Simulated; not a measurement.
Reactions of `[OH][Ti]([OH])([F])[F]`.

Gas-phase electronic energies from the program, PBE0-D4/def2-TZVP geometries. CCSD(T)/CBS adds triple-zeta CCSD(T) − MP2 to the extrapolated MP2 energy (def2 sets, frozen cores). This one scheme is used for every species. Double bonds are as drawn, so ΔE can hold a change between cis and trans. For Se, Ti outer-core shells are correlated without core-valence functions, which leaves a few kJ/mol of doubt a bond. Scalar relativity is left out up to krypton. One conformer a species, not always the lowest.

Order these by ΔE at CCSD(T)/CBS, lowest first. (Best estimate.)
A. `[OH][Ti]([OH])([F])[F]` + `N/C=C(\N)F` → `[NH2][Ti]([OH])([F])[F]` + `N/C(F)=C\O`
B. `[OH][Ti]([OH])([F])[F]` + H₂S → `[OH][Ti]([F])([F])[SH]` + H₂O
C. `[OH][Ti]([OH])([F])[F]` + H₂Se → `[OH][Ti]([F])([F])[SeH]` + H₂O

C (+17.7 kJ/mol), B (+27.1 kJ/mol), A (+66.1 kJ/mol).

Largest T1 diagnostic: 0.024, for `[OH][Ti]([F])([F])[SH]`.

Wall-clock times of runs on species here: PBE0-D4/def2-TZVP vibrational analysis (6 runs), 0.8 s to 2.5 min each. They ran on 2 to 4 threads of AMD EPYC 7R13 or Arm Neoverse V1 (where recorded), plus one NVIDIA H100 GPU for one of the runs. Some shared hosts and GPUs; development build.
